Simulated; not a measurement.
Reactions of CH6BClOSi (`COB([SiH3])Cl`).

Program: an electronic-structure code. Geometries: PBE0-D4/def2-TZVP. ΔE: electronic, gas phase. CCSD(T)/CBS adds triple-zeta CCSD(T) − MP2 to the extrapolated MP2 energy (def2 sets, frozen cores). This one scheme is used for every species. Functionals use def2-TZVPP. Triplets are unrestricted, without spin–orbit coupling. def2 core potentials past Kr. For I outer-core shells are correlated without core-valence functions, which leaves a few kJ/mol of doubt a bond. One conformer a species, not always the lowest.

```csv
reaction,MP2/CBS(def2) (kcal/mol),ωB97M-V (kcal/mol),B2PLYP (kcal/mol),CCSD(T)/CBS(def2) (kcal/mol)
`COB([SiH3])Cl` + `NBO` → `NBO[SiH3]` + `COBCl`,-26.2,-25.3,-26.3,-24.8
`COB([SiH3])Cl` + H₂O → `COB(O)Cl` + SiH₄,-32.8,-34.9,-34.9,-32.2
`COB([SiH3])Cl` + HCl → `COB(Cl)Cl` + SiH₄,-23.9,-23.5,-23.4,-21.9
`COB([SiH3])Cl` + H₂S → `COB(S)Cl` + SiH₄,-20.8,-19.7,-19.6,-18.7
`COB([SiH3])Cl` + `[SiH3]CI` → `[SiH3]C([SiH3])I` + `COBCl`,-7.6,-5.7,-4.6,-5.6
`COB([SiH3])Cl` → `[CH2]` (triplet) + `OB([SiH3])Cl`,94.0,92.6,90.4,91.9
`COB([SiH3])Cl` + `[OH][Al]([OH])[O][SiH3]` → `C[O][Al]([OH])[O][SiH3]` + `OB([SiH3])Cl`,3.3,2.1,2.3,2.8
```

Largest T1 diagnostic: 0.013, for `COB([SiH3])Cl`.

Wall-clock times of runs on species here: PBE0-D4/def2-TZVP vibrational analysis (12 runs), 0.8 s to 2.5 min each. They ran on 2 threads of various AMD EPYC, Arm Neoverse and Intel Xeon processors (where recorded), plus one NVIDIA H100 GPU for one of the runs. Some shared hosts and GPUs; development build.
